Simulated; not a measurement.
The numbers below are computed, except where a source is named.
Task: Species: Rn I. Configuration: [Rn]. Code: a radial shooting solver on a logarithmic mesh with Libxc functionals. Model: scalar-relativistic Kohn-Sham, BP86, spin-polarised, spherical densities, point nucleus. Some entries of the table are withheld. Estimate them.

orbital,occ.,eigenvalue (eV),r(max) (bohr)
1s,2,-98663.78,0.009115
2s,2,-17965.80,0.05338
2p,6,-15227.30,0.04490
3s,2,-4406.271,(1)
3p,6,-3632.269,0.1519
3d,10,-2892.359,0.1239
4s,2,-1050.533,0.3373
4p,6,-797.2349,0.3576
4d,10,(2),0.3622
4f,14,-216.8221,0.3207
5s,2,-201.8016,0.7193
5p,6,-127.8947,0.8005
5d,10,-46.3617,0.9350
6s,2,-22.0194,1.645
6p,6,-7.8311,2.062

Result: 
(1) 3s r(max) (bohr): 0.1507
(2) 4d eigenvalue (eV): -519.4787

The calculation behind this needed 0.48 s of wall time on one thread (processor not recorded).
